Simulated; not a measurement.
Reactions of BH$_{8}$NOSi$_{2}$ (`OB([SiH3])N[SiH3]`).

Isolated molecules relaxed with PBE0-D4/def2-TZVP; ΔE leaves out vibrations. CBS: MP2 limit from def2 TZ/QZ plus the TZ coupled-cluster correction, frozen cores. This one scheme is used for every species, atoms too. Functionals use def2-TZVPP. Open shells (•) are unrestricted, without spin–orbit coupling. Spin–orbit coupling would lower the free atoms: a little for B, O, Si. def2 core potentials past Kr. Bonds to As, I are less sure, by a few kJ/mol each and by 10 to 20 or more in all where they break to atoms, as the def2 sets lack core-valence functions. Scalar relativity is left out up to krypton. Each species was taken in one conformer, which may not be the lowest.

| reaction | CCSD/CBS(def2) (eV) | r2SCAN-D4 (eV) | HF/CBS(def2) (eV) | CCSD(T)/CBS(def2) (eV) |
| --- | --- | --- | --- | --- |
| `OB([SiH3])N[SiH3]` + HCl → `OB([SiH3])Cl` + `N[SiH3]` | 0.20 | 0.17 | 0.15 | 0.20 |
| `OB([SiH3])N[SiH3]` + H–F → `OB(F)[SiH3]` + `N[SiH3]` | -0.29 | -0.36 | -0.53 | -0.26 |
| `OB([SiH3])N[SiH3]` + H₂ → `OBN[SiH3]` + SiH₄ | -0.51 | -0.39 | -0.80 | -0.44 |
| `OB([SiH3])N[SiH3]` + `C#CC` → `CB(O)[SiH3]` + `C#CN[SiH3]` | 1.51 | 1.42 | 1.51 | 1.51 |
| `OB([SiH3])N[SiH3]` + `OC(O)[SiH3]` → `OB(O)[SiH3]` + `OC([SiH3])N[SiH3]` | -0.15 | -0.11 | -0.15 | -0.15 |
| `OB([SiH3])N[SiH3]` + `C[AsH]C` → `C[AsH]C[SiH3]` + `OBN[SiH3]` | -0.26 | -0.18 | -0.30 | -0.25 |
| `OB([SiH3])N[SiH3]` + `C[SiH](S)C=O` → `O=CB(O)[SiH3]` + `C[SiH](S)N[SiH3]` | 0.30 | 0.38 | 0.33 | 0.30 |
| `OB([SiH3])N[SiH3]` + H₂ → `[SiH3]BN[SiH3]` + H₂O | 0.99 | 1.14 | 0.99 | 1.02 |
| `OB([SiH3])N[SiH3]` + `CCCI` → `OB([SiH3])CI` + `CCN[SiH3]` | 1.46 | 1.44 | 1.49 | 1.45 |
| `OB([SiH3])N[SiH3]` → B• + 8 H• + N• + O• + 2 Si• | 46.03 | 46.58 | 34.61 | 46.58 |

Largest T1 diagnostic: 0.016, for `O=CB(O)[SiH3]`.

Wall times of runs on species here (2 to 14 atoms): PBE0-D4/def2-TZVPP single point (25 runs), 0.05 to 10 s each on 2 to 4 threads, plus one NVIDIA H100 GPU for one of the runs; PBE0-D4/def2-TZVP vibrational analysis (18 runs), 0.15 s to 5 min each on 2 to 4 threads. They ran on various AMD EPYC, Arm Neoverse and Intel Xeon processors (where recorded). Some hosts and some GPUs were shared with other jobs. The program was a development build.
